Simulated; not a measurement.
Values are calculated unless marked as measured or tabulated.
Species: Os I. Configuration: [Xe] 4f14 5d5.5 6s2 7s0.5 (fractional occupations, a model configuration). Level of theory: Dirac Kohn-Sham, LDA (Slater exchange, Perdew-Wang correlation), spin-unpolarised, spherical densities, finite nucleus; open shells fill j = l - 1/2 first; Fermi nuclear charge, rms radius 5.4126 fm (a radial shooting solver on a logarithmic mesh with Libxc functionals).

Radial electron density D(r) = 4 pi r^2 rho(r):

```
   r/bohr * D(r) (the largest magnitude, 140, reaches the edge; | marks zero)
 0.002579 |            *
 0.003638 |                   *
 0.005091 |                           *
 0.007182 |                                   *
  0.01013 |                                         *
  0.01418 |                                         *
     0.02 |                                      *
  0.02798 |                                      *
  0.03947 |                                               *
  0.05523 |                                                      *
  0.07791 |                                              *
   0.1099 |                                           *
   0.1538 |                                                  *
   0.2169 |                                   *
   0.3035 |                          *
   0.4282 |                              *
   0.5992 |                 *
   0.8452 |        *
    1.192 |    *
    1.668 | *
    2.353 |*
    3.293 *
    4.645 *
      6.5 *
    9.169 *
    12.93 *
     18.1 *
```

D(r) has 5 maxima, at r = 0.0121, 0.0548, 0.151, 0.398, 8.00 bohr, and minima at 0.0237, 0.0983, 0.282, 6.82 bohr, inside which lie 2.03, 11.11, 29.93, 75.60 electrons.

The run behind this took 0.14 s on one thread (processor not recorded).
